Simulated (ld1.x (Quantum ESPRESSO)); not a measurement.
At: excitation energies, all-electron against TM

```
Element                 : astatine (At)
Generator               : ld1.x (Quantum ESPRESSO) 7.5
Type                    : norm-conserving Troullier–Martins (Kleinman–Bylander form)
Functional              : LDA (PZ)
Relativity              : scalar-relativistic
Frozen core             : [Xe] 4f14 5d10
Valence charge          : 7
Reference configuration : 6s2 6p5
Partial waves           : 6s (bound): rc 1.75 bohr; 6p (bound): rc 2.15 bohr
Local potential         : all-electron potential smoothed inside 1.70 bohr (lloc = -1)
Core correction         : Bessel-smoothed model core inside 1.05 bohr
```

Energies are relative to the spin-unpolarised reference configuration 6s2 6p5; without spin polarisation the order of configurations can differ from experiment. Spin-polarised rows fill each open shell by Hund’s rule, majority spin first.

| valence configuration | charge | ΔE all-electron (eV) | error AE − PS (meV) |
| --- | --- | --- | --- |
| 6s2 6p4 | +1 | 10.692 | +2.5 |
| 6s2 6p3 | +2 | 29.654 | +18 |
| 6s2 6p5.3 | -0.3 | -1.730 | +1.4 |
| 6s2 6p1 | +4 | 95.131 | -49 |
| 6s1 6p5 | +1 | 24.333 | +22 |
| 6s2 6p5 (spin-polarised) | 0 | -0.110 | +0.7 |
| 6s2 6p4 (spin-polarised) | +1 | 10.181 | +1.7 |

Q: What are ΔE and the potential's error for 6s2 6p2?

A: ΔE = 57.609 eV all-electron; the error (AE − PS) is +28 meV.

Q: What are ΔE and the potential's error for 6s2 6p4.5?

A: ΔE = 4.365 eV all-electron; the error (AE − PS) is -0.3 meV.

Levels in the configuration 6s2 6p4 (spin-polarised):

```csv
level,all-electron (eV),pseudo (eV)
6s up,-28.589,-28.570
6p up,-15.142,-15.129
6s down,-27.639,-27.608
6p down,-14.108,-14.099
```

Note: ghost states, extra bound levels that the all-electron valence spectrum of the same l lacks: s at -72.0 eV, d at -16.3 eV. A true bound ghost makes a file unfit for plane-wave use.

The run behind this took 1.5 s of wall time on one thread (processor not recorded).
